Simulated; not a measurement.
Program: an electronic-structure code. Geometries: PBE0-D4/def2-TZVP. ΔE: electronic, gas phase. CBS: MP2 limit from def2 TZ/QZ plus the TZ coupled-cluster correction, frozen cores. This one scheme is used for every species. Functionals use def2-TZVPP. B3LYP here is the variant with VWN-RPA as its local correlation; programs differ in this. For Se outer-core shells are correlated without core-valence functions, which leaves a few kJ/mol of doubt a bond. Scalar relativity is left out up to krypton. One conformer a species, not always the lowest.

Reaction (substitution at a C–O bond): `CO[SiH](F)[SeH]` + `BN` → `BNC` + `O[SiH](F)[SeH]`

```tsv
level	ΔE (kJ/mol)	difference from CCSD(T)/CBS
revPBE-D4	-30.1	-0.6
r2SCAN-D4	-28.0	1.5
B3LYP-D4	-24.9	4.6
r2SCANh-D4	-28.1	1.4
revPBE	-31.1	-1.6
CAM-B3LYP	-27.3	2.2
RPA@PBE/def2-TZVPP	-25.6	3.9
HF/def2-SVP	-19.9	9.6
CCSD/def2-SVP	-26.4	3.1
MP2/def2-QZVPP	-31.3	-1.8
CCSD(T)/CBS	-29.5	0
```

What do rigid-rotor, harmonic-oscillator terms from PBE0-D4/def2-TZVP frequencies (298.15 K, 1 bar) make of the CCSD(T)/CBS value? (Best estimate.)

The program gave: ΔZPE = +1.0 kJ/mol, ΔH = -30.3 kJ/mol, ΔS = -5 J/(mol·K), ΔG = -29.0 kJ/mol.

Largest T1 diagnostic among the species: 0.012.

Leaving LDA and LC-ωPBE aside and taking each functional with its dispersion term where it has one, the values, not all of them listed here, spread over 7.4 kJ/mol, from PBE-QIDH to BHLYP-D4. In def2-TZVPP, CCSD(T) changes the Hartree–Fock value by −7.3 kJ/mol (the triples alone add −0.5 kJ/mol) and MP2 changes it by −9.6 kJ/mol.

CCSD(T)/CBS has its own doubt, a few kJ/mol and more with outer-core shells, so smaller differences from it don't rank the levels.

Wall-clock times of runs on species here (6 to 10 atoms): revPBE-D4/def2-TZVPP single point (4 runs), 0.55 to 1.4 s each; CCSD(T)/def2-SVP single point (4 runs), 0.35 to 6 s each; MP2/def2-QZVPP single point (3 runs), 4.6 to 18 s each; PBE0-D4/def2-TZVP vibrational analysis (4 runs), 9 s to 2 min each. They ran on 2 to 4 threads of various Arm Neoverse and Intel Xeon processors (where recorded). Some hosts were shared with other jobs. The program was a development build.
